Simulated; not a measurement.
Reactions of C4H5F3O, SMILES `C=CCOC(F)(F)F`.

Computed with an electronic-structure code on PBE0-D4/def2-TZVP structures; ΔE is electronic, products minus reactants. CCSD(T)/CBS is the MP2 limit (def2-TZVPP, def2-QZVPP) plus CCSD(T) − MP2 in def2-TZVPP, frozen cores. This one scheme is used for every species, atoms too. No spin–orbit coupling; open shells (•) take unrestricted orbitals. Spin–orbit coupling would lower the free atoms: a little for C, F, O. Each species was taken in one conformer, which may not be the lowest.

(1) Order these by ΔE at CCSD(T)/CBS, lowest first. (Best estimate.)
A. `C=CCOC(F)(F)F` + `OBCl` → `FC(F)(F)OBCl` + `C=CCO`
B. `C=CCOC(F)(F)F` + H–F → `FCOC(F)(F)F` + ethylene
C. `C=CCOC(F)(F)F` → 4 C• + 3 F• + 5 H• + O•
D. `C=CCOC(F)(F)F` → `F[C](F)F`• + `C=CC[O]`•
E. `C=CCOC(F)(F)F` + `BN` → `BNCC=C` + `OC(F)(F)F`
F. `C=CCOC(F)(F)F` + CH₄ → `CCOC(F)(F)F` + ethylene
G. `C=CCOC(F)(F)F` + `CCCC` → `C=CCCCCC` + `OC(F)(F)F`

Largest T1 diagnostic: 0.020, for `C=CC[O]`•.

Answers

(1) G (-0.41 eV), E (-0.17 eV), F (+0.07 eV), A (+0.35 eV), B (+0.45 eV), D (+4.76 eV), C (+56.22 eV).

Wall times of runs on species here: PBE0-D4/def2-TZVP vibrational analysis (13 runs), 1.2 s to 3.1 min each. They ran on 2 to 4 threads of AMD EPYC 7R13 or Arm Neoverse V1 (where recorded), plus one NVIDIA H100 GPU for one of the runs. Some shared hosts and GPUs; development build.
